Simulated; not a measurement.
Consider the ligand exchange at the Si–O bond: `C[O][Zn][O][SiH3]` + `[OH][Sc]([Cl])[Cl]` → `[SiH3][O][Sc]([Cl])[Cl]` + `C[O][Zn][OH]`.

Gas-phase electronic energies from the program, PBE0-D4/def2-TZVP geometries. CBS: MP2 limit from def2 TZ/QZ plus the TZ coupled-cluster correction, frozen cores. DFT in def2-TZVPP. B3LYP here is the variant with VWN-RPA as its local correlation; programs differ in this. HSE06 is defined as in plane-wave codes. For Sc outer-core shells are correlated without core-valence functions, which leaves a few kJ/mol of doubt a bond. Scalar relativity is left out up to krypton. Each species was taken in one conformer, which may not be the lowest.

```json
{"level": "PBE-D4", "ΔE (kcal/mol)": "-1.2", "difference from CCSD(T)/CBS": "-0.5"}
{"level": "revPBE-D4", "ΔE (kcal/mol)": "-1.4", "difference from CCSD(T)/CBS": "-0.7"}
{"level": "BLYP-D4", "ΔE (kcal/mol)": "-1.4", "difference from CCSD(T)/CBS": "-0.7"}
{"level": "r2SCAN-D4", "ΔE (kcal/mol)": "-0.4", "difference from CCSD(T)/CBS": "0.3"}
{"level": "B97M-V", "ΔE (kcal/mol)": "-0.3", "difference from CCSD(T)/CBS": "0.4"}
{"level": "PBE0-D4", "ΔE (kcal/mol)": "-0.2", "difference from CCSD(T)/CBS": "0.5"}
{"level": "B3LYP-D4", "ΔE (kcal/mol)": "-0.5", "difference from CCSD(T)/CBS": "0.2"}
{"level": "r2SCANh-D4", "ΔE (kcal/mol)": "-0.1", "difference from CCSD(T)/CBS": "0.6"}
{"level": "r2SCAN0-D4", "ΔE (kcal/mol)": "0.3", "difference from CCSD(T)/CBS": "1.0"}
{"level": "BHLYP-D4", "ΔE (kcal/mol)": "0.5", "difference from CCSD(T)/CBS": "1.2"}
{"level": "CAM-B3LYP-D4", "ΔE (kcal/mol)": "0.3", "difference from CCSD(T)/CBS": "1.0"}
{"level": "ωB97X-V", "ΔE (kcal/mol)": "0.4", "difference from CCSD(T)/CBS": "1.1"}
{"level": "ωB97M-V", "ΔE (kcal/mol)": "0.4", "difference from CCSD(T)/CBS": "1.1"}
{"level": "B2PLYP", "ΔE (kcal/mol)": "-0.2", "difference from CCSD(T)/CBS": "0.5"}
{"level": "PBE-QIDH", "ΔE (kcal/mol)": "0.4", "difference from CCSD(T)/CBS": "1.1"}
{"level": "PBE", "ΔE (kcal/mol)": "-1.2", "difference from CCSD(T)/CBS": "-0.5"}
{"level": "revPBE", "ΔE (kcal/mol)": "-1.4", "difference from CCSD(T)/CBS": "-0.7"}
{"level": "BLYP", "ΔE (kcal/mol)": "-1.3", "difference from CCSD(T)/CBS": "-0.6"}
{"level": "B3LYP", "ΔE (kcal/mol)": "-0.3", "difference from CCSD(T)/CBS": "0.4"}
{"level": "r2SCANh", "ΔE (kcal/mol)": "0.0", "difference from CCSD(T)/CBS": "0.7"}
{"level": "r2SCAN0", "ΔE (kcal/mol)": "0.4", "difference from CCSD(T)/CBS": "1.1"}
{"level": "HSE06", "ΔE (kcal/mol)": "-0.1", "difference from CCSD(T)/CBS": "0.6"}
{"level": "BHLYP", "ΔE (kcal/mol)": "0.7", "difference from CCSD(T)/CBS": "1.4"}
{"level": "CAM-B3LYP", "ΔE (kcal/mol)": "0.4", "difference from CCSD(T)/CBS": "1.1"}
{"level": "LC-ωPBE", "ΔE (kcal/mol)": "0.9", "difference from CCSD(T)/CBS": "1.6"}
{"level": "RPA@PBE/def2-TZVPP", "ΔE (kcal/mol)": "-0.2", "difference from CCSD(T)/CBS": "0.5"}
{"level": "HF/def2-SVP", "ΔE (kcal/mol)": "3.6", "difference from CCSD(T)/CBS": "4.3"}
{"level": "MP2/def2-SVP", "ΔE (kcal/mol)": "3.0", "difference from CCSD(T)/CBS": "3.7"}
{"level": "CCSD/def2-SVP", "ΔE (kcal/mol)": "2.9", "difference from CCSD(T)/CBS": "3.6"}
{"level": "CCSD(T)/def2-SVP", "ΔE (kcal/mol)": "2.8", "difference from CCSD(T)/CBS": "3.5"}
{"level": "HF/def2-TZVPP", "ΔE (kcal/mol)": "1.7", "difference from CCSD(T)/CBS": "2.4"}
{"level": "SCS-MP2/def2-TZVPP", "ΔE (kcal/mol)": "0.1", "difference from CCSD(T)/CBS": "0.8"}
{"level": "CCSD/def2-TZVPP", "ΔE (kcal/mol)": "0.3", "difference from CCSD(T)/CBS": "1.0"}
{"level": "CCSD(T)/def2-TZVPP", "ΔE (kcal/mol)": "0.0", "difference from CCSD(T)/CBS": "0.7"}
{"level": "HF/def2-QZVPP", "ΔE (kcal/mol)": "1.4", "difference from CCSD(T)/CBS": "2.1"}
{"level": "MP2/def2-QZVPP", "ΔE (kcal/mol)": "-0.5", "difference from CCSD(T)/CBS": "0.2"}
{"level": "SCS-MP2/def2-QZVPP", "ΔE (kcal/mol)": "-0.3", "difference from CCSD(T)/CBS": "0.4"}
{"level": "HF/CBS(def2)", "ΔE (kcal/mol)": "1.4", "difference from CCSD(T)/CBS": "2.1"}
{"level": "MP2/CBS(def2)", "ΔE (kcal/mol)": "-0.7", "difference from CCSD(T)/CBS": "0.0"}
{"level": "CCSD/CBS(def2)", "ΔE (kcal/mol)": "-0.4", "difference from CCSD(T)/CBS": "0.3"}
{"level": "CCSD(T)/CBS", "ΔE (kcal/mol)": "-0.7", "difference from CCSD(T)/CBS": "0"}
```

Largest T1 diagnostic among the species: 0.017.

At CCSD(T), def2-SVP lies +3.5 kcal/mol from the extrapolated value and def2-TZVPP +0.7 kcal/mol. Leaving LDA and LC-ωPBE aside and taking each functional with its dispersion term where it has one, the values spread over 1.9 kcal/mol, from revPBE-D4 to BHLYP-D4. LDA lies +0.8 kcal/mol from PBE without D4.

Wall-clock times of runs on species here (5 to 11 atoms): revPBE-D4/def2-TZVPP single point (4 runs), 0.65 to 3.8 s each on 2 to 4 threads, plus one NVIDIA H100 GPU for one of the runs; PBE-D4/def2-TZVPP single point (4 runs), 0.8 to 3.9 s each on 2 to 4 threads, plus one NVIDIA H100 GPU for one of the runs; B3LYP-D4/def2-TZVPP single point (4 runs), 1.4 to 8 s each on 2 to 4 threads, plus one NVIDIA H100 GPU for one of the runs; CCSD(T)/def2-SVP single point (2 runs), 0.9 to 8 s each on 4 threads; wB97M-V/def2-TZVPP single point (4 runs), 3.5 to 20 s each on 2 to 4 threads, plus one NVIDIA H100 GPU for one of the runs; CCSD(T)/def2-TZVPP single point (2 runs), 16 s to 4.6 min each on 4 threads. They ran on AMD EPYC 7R13 or Arm Neoverse V1 (where recorded). Some hosts and some GPUs were shared with other jobs. The program was a development build.
